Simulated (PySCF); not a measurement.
# Group charges in `CS(=O)(=O)C[SiH2]C#C[SiH3]`

C₄H₁₀O₂SSi₂.
Atom-mapped SMILES: `[CH3:1][S:2](=[O:3])(=[O:4])[CH2:5][SiH2:6][C:7]#[C:8][SiH3:9]` (hydrogens: H10, H11, H12 on C1; H13, H14 on C5; H15, H16 on Si6; H17, H18, H19 on Si9)

Geometry (GFN2-xTB, Å), atoms numbered from 1 in this order:
```xyz
19
C4H10O2SSi2 angstrom
C     -3.623    0.005   -1.095
S     -2.447    0.824    0.027
O     -2.323    2.197   -0.383
O     -2.871    0.572    1.379
C     -0.886    0.007   -0.240
Si     0.300    0.901    0.955
C      1.928    0.058    0.678
C      3.006   -0.472    0.520
Si     4.653   -1.283    0.278
H     -3.677   -1.043   -0.828
H     -4.586    0.480   -0.955
H     -3.278    0.142   -2.111
H     -1.028   -1.042   -0.011
H     -0.630    0.134   -1.285
H      0.410    2.309    0.573
H     -0.135    0.677    2.334
H      5.062   -1.872    1.555
H      4.511   -2.323   -0.746
H      5.605   -0.260   -0.159
```

Atomic charges (e) from the PBE0/pcSseg-1 density (PySCF):

```tsv
atom	Mulliken	IAO	Hirshfeld	ESP-fitted
C1	-0.3419	-0.6278	-0.1202	-0.6664
S2	+0.8438	+2.0050	+0.5149	+1.1226
O3	-0.5348	-0.9041	-0.3221	-0.5512
O4	-0.5348	-0.9040	-0.3220	-0.5506
C5	-0.6243	-0.7629	-0.1665	-0.6165
Si6	+0.6952	+0.7862	+0.3656	+0.5309
C7	-0.2714	-0.3145	-0.1491	-0.2395
C8	-0.3156	-0.3069	-0.1453	-0.1910
Si9	+0.5249	+0.6330	+0.3449	+0.4430
H10	+0.1511	+0.1719	+0.0597	+0.1999
H11	+0.1739	+0.1877	+0.0694	+0.2387
H12	+0.1513	+0.1720	+0.0598	+0.2000
H13	+0.1849	+0.1805	+0.0596	+0.2136
H14	+0.1850	+0.1805	+0.0597	+0.2130
H15	-0.0248	-0.0874	-0.0565	-0.0552
H16	-0.0250	-0.0876	-0.0567	-0.0567
H17	-0.0776	-0.1064	-0.0644	-0.0768
H18	-0.0825	-0.1088	-0.0663	-0.0809
H19	-0.0775	-0.1064	-0.0643	-0.0770
```

Question: Cut each of the bonds C1–S2, S2–C5, Si6–C5, C7–Si6, C8–C7 and Si9–C8 in turn and sum the charges on the side of the atom named first.

Answer: In e; the other side holds the opposite charge:

```json
{"bond cut": "C1–S2", "piece": "CH3", "atoms": "4", "Mulliken": "+0.134", "IAO": "-0.096", "Hirshfeld": "+0.069", "ESP-fitted": "-0.028"}
{"bond cut": "S2–C5", "piece": "CH3O2S", "atoms": "7", "Mulliken": "-0.091", "IAO": "+0.101", "Hirshfeld": "-0.060", "ESP-fitted": "-0.007"}
{"bond cut": "Si6–C5", "piece": "C2H5Si2", "atoms": "9", "Mulliken": "+0.346", "IAO": "+0.301", "Hirshfeld": "+0.108", "ESP-fitted": "+0.197"}
{"bond cut": "C7–Si6", "piece": "C2H3Si", "atoms": "6", "Mulliken": "-0.300", "IAO": "-0.310", "Hirshfeld": "-0.145", "ESP-fitted": "-0.222"}
{"bond cut": "C8–C7", "piece": "CH3Si", "atoms": "5", "Mulliken": "-0.028", "IAO": "+0.005", "Hirshfeld": "+0.005", "ESP-fitted": "+0.017"}
{"bond cut": "Si9–C8", "piece": "SiH3", "atoms": "4", "Mulliken": "+0.287", "IAO": "+0.311", "Hirshfeld": "+0.150", "ESP-fitted": "+0.208"}
```

Extremes among these pieces. Mulliken: lowest C2H3Si at C7, highest C2H5Si2 at Si6; IAO: lowest C2H3Si at C7, highest SiH3 at Si9; Hirshfeld: lowest C2H3Si at C7, highest SiH3 at Si9; ESP-fitted: lowest C2H3Si at C7, highest SiH3 at Si9.

Question: Do the schemes agree better on the pieces than on the single atoms at the cuts?

Answer: The spread between schemes averages 0.172 e for the pieces and 0.513 e for the atoms named first; it is smaller for the piece at 5 of the 6 cuts. On average they agree better on the pieces. The sign differs between schemes (beyond ±0.03 e) for CH3 at C1 and CH3O2S at S2.

Geometry: GFN2-xTB, one conformer, isolated molecule. GFN2-xTB frequencies show an imaginary mode (31i cm⁻¹), so this geometry is no minimum at that level.

Cost: the PBE0/pcSseg-1 NMR shielding run behind this (19 atoms in its input) took 90 s on one thread of Arm Neoverse N1, with a peak memory of 1 GiB. The host was shared, so the time is rough.
